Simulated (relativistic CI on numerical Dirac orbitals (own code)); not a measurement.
# Line list: Electric-dipole lines, Ds82+

Method of calculation: Dirac-Coulomb-Breit CI, separate exchange-only KLI orbitals for each configuration, a model potential for QED, unscaled Slater integrals (own radial code, finite nucleus).

CI space (outside the closed core [Ne] 3s2): 3p⁶3d¹⁰, 3p⁶3d⁹4s, 3p⁶3d⁹4p, 3p⁶3d⁹4d, 3p⁵3d¹⁰4s, 3p⁶3d⁹4f, 3p⁶3d⁸4s², 3p⁵3d¹⁰4p, 3p⁶3d⁸4s4p, 3p⁶3d⁸4s4d, 3p⁶3d⁹5s, 3p⁶3d⁸4p², 3p⁵3d¹⁰4d, 3p⁵3d⁹4s², 3p⁶3d⁹5p, 3p⁵3d¹⁰4f. Levels of other configurations are missing.

| λ vac (Å) | Lower | Upper | A (s⁻¹) | gf | Branching (%) |
| --- | --- | --- | --- | --- | --- |
| 1.9170 | 3p⁶3d¹⁰ ¹S0 [1] | 3p⁵3d¹⁰4d ¹P°1 [69] | 8.07e+14 | 1.33e+00 | 98.6 |
| 2.0302 | 3p⁶3d¹⁰ ¹S0 [1] | 3p⁶3d⁹4f ¹P°1 [59] | 2.33e+15 | 4.33e+00 | 99.9 |
| 2.1631 | 3p⁶3d¹⁰ ¹S0 [1] | 3p⁶3d⁹4f ¹P°1 [47] | 2.03e+15 | 4.27e+00 | 100.0 |
| 2.5071 | 3p⁶3d⁹4s ³D3 [2] | 3p⁵3d⁹4s² ³F°4 [147] | 1.52e+14 | 1.29e+00 | 99.8 |
| 6.0345 | 3p⁶3d⁹4p ³F°4 [12] | 3p⁶3d⁹5s ³D3 [80] | 5.54e+13 | 2.12e+00 | 49.9 |
| 10.578 | 3p⁶3d⁹4p ³P°2 [4] | 3p⁶3d⁹4d ³D2 [21] | 2.04e+13 | 1.71e+00 | 67.5 |
| 10.591 | 3p⁶3d⁹4p ³P°2 [4] | 3p⁶3d⁹4d ³F3 [20] | 1.11e+13 | 1.31e+00 | 43.8 |
| 10.595 | 3p⁶3d⁹4p ³P°2 [4] | 3p⁶3d⁹4d ³P1 [19] | 3.51e+13 | 1.77e+00 | 99.6 |
| 10.603 | 3p⁶3d⁹4p ³F°3 [5] | 3p⁶3d⁹4d ³F3 [20] | 1.42e+13 | 1.67e+00 | 55.9 |
| 10.618 | 3p⁵3d¹⁰4p ³D2 [17] | 3p⁵3d¹⁰4d ³F°3 [65] | 2.27e+13 | 2.69e+00 | 64.8 |
| 10.661 | 3p⁶3d⁹4p ³F°2 [8] | 3p⁶3d⁹4d ³G3 [35] | 2.49e+13 | 2.97e+00 | 99.7 |
| 10.672 | 3p⁶3d⁹4p ³F°3 [5] | 3p⁶3d⁹4d ³G4 [18] | 2.47e+13 | 3.80e+00 | 99.7 |
| 11.060 | 3p⁶3d⁹4s ¹D2 [3] | 3p⁵3d¹⁰4s ¹P°1 [15] | 2.88e+13 | 1.59e+00 | 40.7 |
| 11.098 | 3p⁶3d⁹4s ³D3 [2] | 3p⁵3d¹⁰4s ³P°2 [14] | 1.47e+13 | 1.35e+00 | 58.8 |
| 11.273 | 3p⁶3d⁹4s ³D3 [2] | 3p⁶3d⁹4p ³D°3 [13] | 1.24e+13 | 1.65e+00 | 56.1 |
| 11.313 | 3p⁶3d⁹4s ¹D2 [3] | 3p⁶3d⁹4p ³D°3 [13] | 9.68e+12 | 1.30e+00 | 43.9 |
| 11.364 | 3p⁶3d⁹4s ³D2 [7] | 3p⁶3d⁹4p ³F°3 [25] | 2.17e+13 | 2.94e+00 | 100.0 |
| 11.369 | 3p⁶3d⁹4s ³D3 [2] | 3p⁶3d⁹4p ³F°4 [12] | 2.16e+13 | 3.77e+00 | 100.0 |
| 11.507 | 3p⁵3d¹⁰4s ³P°2 [14] | 3p⁵3d¹⁰4p ³D3 [52] | 1.48e+13 | 2.06e+00 | 46.8 |
| 28.624 | 3p⁶3d⁹4p ³F°4 [12] | 3p⁶3d⁹4d ³G5 [24] | 1.78e+12 | 2.41e+00 | 98.9 |

Terms are leading LS components. Brackets give the number of a level in order of energy, since labels repeat. The list gives strong lines, with weight on those to low levels, without lines whose two gauges differ by over a factor of 2.5, among the lowest 200 of 465 levels, so that lines to higher ones, which can be the strongest, are missing. Levels whose partners in the same complex of configurations lie outside the list can be far off, and so can their lines. Rates are taken at the computed energies, electric ones in the length gauge.

At this charge energies of transitions that change n are usually good to better than 1 %, and those within a shell (Δn = 0) to a few per cent.

LS names give the leading component of a level, which can be under half, so a name can repeat, a term be missing and a line seem to break the LS rules.

The calculation behind this took 1.6 s on one thread (processor not recorded).
